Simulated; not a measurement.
Values are calculated unless marked as measured or tabulated.
V3+, configuration [Ne] 3s1.75 3p6 3d2 4p0.25 (fractional occupations, a model configuration). Level of theory: non-relativistic Kohn-Sham, exchange-only PBE, spin-unpolarised, spherical densities, point nucleus (a radial shooting solver on a logarithmic mesh with Libxc functionals).

Normalised radial functions P(r) = r R(r), r in bohr:

```
   r/bohr * 1s (the largest magnitude, 3.46, reaches the edge; | marks zero)
 0.002501 |       *
 0.003701 |           *
 0.005521 |                *
 0.008237 |                      *
  0.01219 |                               *
  0.01819 |                                        *
  0.02713 |                                                 *
  0.04015 |                                                      *
   0.0599 |                                                   *
  0.08936 |                                       *
   0.1322 |                      *
   0.1973 |       *
   0.2943 | *
   0.4356 *
   0.6498 *
   0.9694 *
    1.435 *
     2.14 *
    3.193 *
    4.725 *
    7.049 *
```

1s: eigenvalue -5363.5 eV, 0 radial nodes, <r> = 0.0670 bohr, 90 % of the charge inside 0.119 bohr.

Cost: the calculation behind this took 0.1 s of wall time on one thread of Arm Neoverse N1. The host was shared, so the time is rough.
